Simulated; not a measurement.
A rate constant, worked out

An elementary step of TiH2OF4, closed shell (TiF₄ ([F][Ti]([F])([F])[F]) + H₂O → TiHOF₃ ([OH][Ti]([F])([F])[F]) + HF (still joined by a long Ti–F bond); Ti–F, H–O broken or loosened, Ti–O, F–H formed or tightened). The start structure is the complex of the reactants, bound by 0.61 eV, and the electronic barrier above it is 0.947 eV by CCSD(T) at an estimated basis limit (MP2 extrapolated from triple and quadruple zeta, plus CCSD(T) − MP2 in triple zeta). Program: an electronic-structure code. Basis: def2-TZVPP and def2-QZVPP. Cores are frozen in the correlated methods. Extrapolation: Hartree–Fock as exp(−7.88 √X), correlation as X^−2.97. Harmonic wavenumbers at PBE0-D4/def2-TZVP, in cm⁻¹:

Start: 90, 109, 182, 212, 213, 241, 241, 252, 274, 414, 548, 685, 762, 781, 796, 1623, 3826, 3928.

Saddle: 621i, 70, 174, 192, 223, 227, 242, 339, 439, 615, 683, 756, 767, 813, 975, 1183, 1880, 3920.

(1) Work out the transition-state-theory rate constant at 600 K from these numbers alone (harmonic vibrations; rotation, path degeneracy and anharmonicity left out), and the Wigner tunnelling factor. Use 1 cm⁻¹ = 1.2398 × 10⁻⁴ eV and k_B = 8.617 × 10⁻⁵ eV/K.

T1 diagnostic: at most 0.023.

Answers

(1) Zero-point energies, half the sums: start 15177/2 cm⁻¹ = 0.9409 eV; saddle, real modes only, 13498/2 cm⁻¹ = 0.8368 eV.
Barrier with zero-point energy: 0.947 + 0.8368 − 0.9409 = 0.8429 eV.
k_BT = 0.05170 eV, so the barrier is 16.30 k_BT.
Vibrational partition functions from the zero-point level, ln q = −Σ ln(1 − exp(−hν/k_BT)): start 10.667, saddle 8.679.
k = (k_BT/h) exp(ln q‡ − ln q) exp(−E0/k_BT), with log₁₀(k_BT/h in s⁻¹) = 13.10: log₁₀ k = 13.10 + (-1.988 − 16.30)/2.3026 = 5.16, so k ≈ 1 × 10^(5) s⁻¹.
Wigner factor: 1 + (hν‡/k_BT)²/24 = 1 + (1.49)²/24 = 1.09. A change of 1 kcal/mol (0.043 eV) in the barrier would change k by a factor of 2.3 at this temperature.

The step is the kind of ligand exchange by which a precursor binds to a hydroxyl group, or is hydrolysed, in atomic layer deposition of oxides.

Labels in which every atom is bracketed show which atoms are joined, not bond orders.

For scale, one of the runs: CCSD(T)/def2-TZVPP, 247 basis functions, launched by `dft run in.yaml --threads 8 --pin off --events-out ev --progress --plain --max-ram 19148MiB`. Time: 3.9 min of wall clock on 8 CPU threads of an Arm Neoverse V2; the host was shared. Peak host memory: 6.3 GiB.
